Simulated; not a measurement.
Results of a calculation; reference values are marked as such.
Md IX, 93 electrons, occupied as [Rn] 5f7. Code: a radial shooting solver on a logarithmic mesh with Libxc functionals. Model: non-relativistic Kohn-Sham, LB94 model potential, spin-polarised, spherical densities, point nucleus; open shells are filled with parallel spins first (spin-orbit coupling, left out, can overturn this in heavy ions); relativity is left out, which matters for an element this heavy.

Unscreened Slater integrals over Kohn-Sham orbitals (eV). They are taken over the spin-up orbitals.

| integral | value |
|---|---|
| F0(6p,6p) | 17.444 |
| F2(6p,6p) | 9.6404 |
| F0(6p,5f) | 20.418 |
| F2(6p,5f) | 8.1832 |
| G2(6p,5f) | 3.5217 |
| G4(6p,5f) | 2.9294 |
| F0(6p,6s) | 18.011 |
| G1(6p,6s) | 12.560 |
| F0(6p,5d) | 21.100 |
| F2(6p,5d) | 7.1983 |
| G1(6p,5d) | 1.8357 |
| G3(6p,5d) | 1.8819 |
| F0(5f,5f) | 28.645 |
| F2(5f,5f) | 14.764 |
| F4(5f,5f) | 9.8721 |
| F6(5f,5f) | 7.3426 |
| F0(5f,6s) | 21.511 |
| G3(5f,6s) | 3.8982 |
| F0(5f,5d) | 30.996 |
| F2(5f,5d) | 15.869 |
| F4(5f,5d) | 10.626 |
| G1(5f,5d) | 19.672 |
| G3(5f,5d) | 12.400 |
| G5(5f,5d) | 8.9422 |
| F0(6s,6s) | 18.663 |
| F0(6s,5d) | 22.310 |
| G2(6s,5d) | 2.3694 |
| F0(5d,5d) | 34.094 |
| F2(5d,5d) | 18.118 |
| F4(5d,5d) | 12.424 |

Derived for the open shells (J is the average intra-shell exchange parameter used in DFT+U). 5f: F4/F2 = 0.669, F6/F2 = 0.497, J = (286 F2 + 195 F4 + 250 F6)/6435 = 1.241 eV.

Run time: the calculation behind this took 0.42 s on one thread (processor not recorded).
